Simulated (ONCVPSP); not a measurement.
## Plane-wave convergence, ONCV potential for osmium

ONCVPSP 4.0.1 input, shortened (lines: element, Z, core and valence counts, functional; n l f; lmax; l rc ep ncon nbas qcut; lloc lpopt rc5 dvloc0; l nproj debl; icmod fcfact rcfact), PBE, scalar-relativistic:

```
  Os 76.00   10    4        4      upf
    1    0    2.00
    2    0    2.00
    2    1    6.00
    3    0    2.00
    3    1    6.00
    3    2   10.00
    4    0    2.00
    4    1    6.00
    4    2   10.00
    4    3   14.00
    5    0    2.00
    5    1    6.00
    5    2    6.00
    6    0    2.00
    2
    0    1.35    0.00    4    8    7.10
    1    1.60    0.00    4    7   10.70
    2    1.60    0.00    4    8    5.70
    4    5    1.30    0.00
    0    3    2.10
    1    2    1.50
    2    1    1.00
    3    3.00    1.20
```

In the p channel the program set the typed energies aside and used -1.868, 0.250 Ha.

Q: For each optimised wave give the share of its norm inside rc, the residual kinetic energy above qcut (Ha) and the cutoffs (Ha) for errors of 10, 1, 0.1 and 0.01 mHa per electron.

A:

```
         wave  norm inside rc  residual KE  10 mHa  1 mHa  0.1 mHa  0.01 mHa
           5s           0.857      8.0e-04    19.4   24.5     86.2     105.1
           6s           0.042      2.7e-04    16.1   22.2     34.4      73.7
s projector 3           0.057      9.4e-04    19.2   25.1     43.0      77.2
           5p           0.865      7.0e-08    25.0   33.7     40.8      46.5
p projector 2           0.075      1.8e-08    18.8   30.2     38.3      44.7
           5d           0.473      8.7e-04    12.5   16.1     31.3      82.3
```

The occupied waves need 34 Ha and 86 Ha for 1 and 0.1 mHa.

Cost: the ONCVPSP run behind this needed 3.6 s of wall time on one thread (processor not recorded).
